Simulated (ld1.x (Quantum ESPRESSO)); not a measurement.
**arsenic (As): PAW pseudisation with PBEsol, fully relativistic reference atom.**

- Element: As
- Generator: ld1.x (Quantum ESPRESSO) 7.5
- Type: PAW
- Functional: PBEsol
- Relativity: fully relativistic
- Frozen core: [Ar]
- Valence charge: 15
- Reference configuration: 3d10 4s2 4p3
- Partial waves: 4s (bound): rcut 1.00, rcutus 1.35 bohr; 4s channel at -0.4 Ry: rcut 1.00, rcutus 1.35 bohr; 4p (bound): rcut 1.30, rcutus 1.85 bohr; 4p channel at 0.8 Ry: rcut 1.30, rcutus 1.85 bohr; 3d (bound): rcut 0.50, rcutus 0.65 bohr; 3d channel at -2.6 Ry: rcut 0.50, rcutus 0.65 bohr
- Local potential: all-electron potential smoothed inside 0.80 bohr (lloc = -2)
- Core correction: Bessel-smoothed model core inside 0.65 bohr
- Augmentation charge: PSQ, inside the norm-conserving radii

Open shells are filled in proportion to 2j + 1 (rel_dist='average').

All-electron outer shells of the reference configuration (PBEsol, scalar-relativistic, ld1.x):

```tsv
shell	level (eV)	outermost node (bohr)	outermost maximum (bohr)
3s	-189.91	0.25	0.52
3p	-133.47	0.22	0.52
3d	-40.64	–	0.47
4s	-14.50	0.73	1.61
4p	-5.20	0.78	1.97
```

Problem. Is a potential produced?

Solution. No. ld1.x (Quantum ESPRESSO) 7.5 stopped with "new_paw_hamiltonian: negative rho": the spherical valence density built from the smooth waves and the augmentation charge turned negative at some radius.

The calculation behind this lasted 0.21 s of wall time on one thread (processor not recorded).
